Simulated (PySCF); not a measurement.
# EPR parameters of C6H6F3O

Species: C₆H₆F₃O (doublet state).
Geometry (GFN2-xTB, Å), atoms numbered from 1 in this order:
```xyz
16
C6H6F3O angstrom
C     -3.0241    0.7431   -0.1264
C     -2.1141   -0.3708    0.2119
O     -0.8162   -0.1636    0.1214
C      0.0909   -1.0890    0.3993
C      1.4335   -0.8559    0.3000
C      2.0317    0.3700   -0.1023
F      1.2310    1.4111   -0.4203
C      3.3603    0.5799   -0.1932
F      4.2661   -0.3593    0.0904
F      3.9483    1.7129   -0.5654
H     -3.6555    1.0061    0.7250
H     -2.4366    1.6102   -0.4154
H     -3.6887    0.4702   -0.9489
H     -2.4779   -1.3394    0.5271
H     -0.2694   -2.0625    0.7158
H      2.1131   -1.6539    0.5419
```

The hyperfine couplings belong to this conformer and change with its torsions.

The species is `C[CH]O/C=C\C(F)=C(F)F` [radical].

Theory: UKS B3LYP, pcH-1 on C F H O, non-relativistic, mean-field spin-orbit, GIAO (PySCF). The structure is a single GFN2-xTB conformer in the gas phase; no vibrational or solvent corrections. A GFN2-xTB geometry isn't a minimum of the functional, and hyperfine couplings can be far from their values at a DFT geometry. Stability of the SCF solution: not tested.

```
g1, g2, g3                      : 2.00207, 2.00300, 2.00370
g_iso                           : 2.00293
Form of g                       : rhombic: the two nearest values differ by 43 % of g3 − g1
⟨S²⟩                            : 0.7634 (exact 0.7500)
α and β electrons               : 39, 38
HOMO–LUMO gap, α and β orbitals : 3.55, 4.60 eV
Basis functions                 : 310
```

Isotropic coupling and dipolar principal values T1 to T3, in G; ρ(0) is the spin density at the nucleus (MHz turned into gauss with g_iso; 10 G = 1 mT):

```
atom  isotope  a_iso     T1     T2    T3  Mulliken spin population  ρ(0) (bohr⁻³)
  C1      13C  -11.3   -0.7    0.2   0.5                     -0.08        -0.0283
  C2      13C   29.7  -27.7  -26.8  54.5                      0.88         0.0740
  O3      17O   -3.3  -13.5    6.4   7.1                      0.05         0.0153
  C4      13C   -3.9   -4.1    1.3   2.8                     -0.09        -0.0098
  C5      13C    4.8   -4.4   -4.0   8.3                      0.15         0.0119
  C6      13C   -4.9   -3.1    1.4   1.8                     -0.06        -0.0123
  F7      19F   -3.1   -8.1    3.6   4.5                      0.00        -0.0021
  C8      13C    4.9   -3.9   -3.8   7.7                      0.10         0.0122
  F9      19F    5.4   -9.1   -6.6  15.7                      0.00         0.0036
 F10      19F    6.3  -10.8   -8.5  19.3                      0.01         0.0042
 H11       1H   35.4   -1.7   -1.3   3.0                      0.04         0.0222
 H12       1H    0.9   -1.5   -1.3   2.8                      0.00         0.0006
 H13       1H   35.3   -1.7   -1.3   3.0                      0.04         0.0221
 H14       1H  -21.8  -12.7    0.0  12.7                     -0.04        -0.0137
 H15       1H    1.3   -1.4   -1.4   2.9                      0.00         0.0008
 H16       1H   -3.5   -1.9   -0.2   2.1                     -0.01        -0.0022
```

The Mulliken spin populations are largest on C2 (+0.88), C5 (+0.15), C8 (+0.10) and C4 (-0.09). The angles at C2 add up to 360.0°, so it is planar; its axial dipolar tensor and the negative coupling of its proton fit spin in a p orbital normal to that plane.

Axes: g3 points within 8° of the C1–C2 bond.

Under fast tumbling the dipolar parts average out, and these isotropic splittings remain (the largest six): 3 × 1H (H11/H12/H13, I = 1/2, 4 lines) with 2.39 mT, 1 × 1H (H14, I = 1/2, 2 lines) with 2.18 mT, 1 × 19F (F10, I = 1/2, 2 lines) with 0.63 mT, 1 × 19F (F9, I = 1/2, 2 lines) with 0.54 mT, 1 × 1H (H16, I = 1/2, 2 lines) with 0.35 mT and 1 × 19F (F7, I = 1/2, 2 lines) with 0.31 mT.

Means are taken over nuclei equivalent by connectivity, which assumes that they swap fast. The three 1H nuclei of mean +66.9 MHz run from 2.5 to 99.3 MHz in the frozen geometry.

The 17O coupling of O3 (-9.3 MHz) shows only in satellite lines or after enrichment, since that isotope makes up about 0.038 % of natural oxygen.

The 13C coupling of C2 (83.2 MHz) shows only in satellite lines or after enrichment, since that isotope makes up about 1.07 % of natural carbon.

Run time: the PySCF run behind this (16 atoms in its input) took 84 s of wall time on one thread of Intel Xeon Platinum 8581C, with a peak memory of 1.1 GiB. The host was shared with other jobs, which can slow a run.
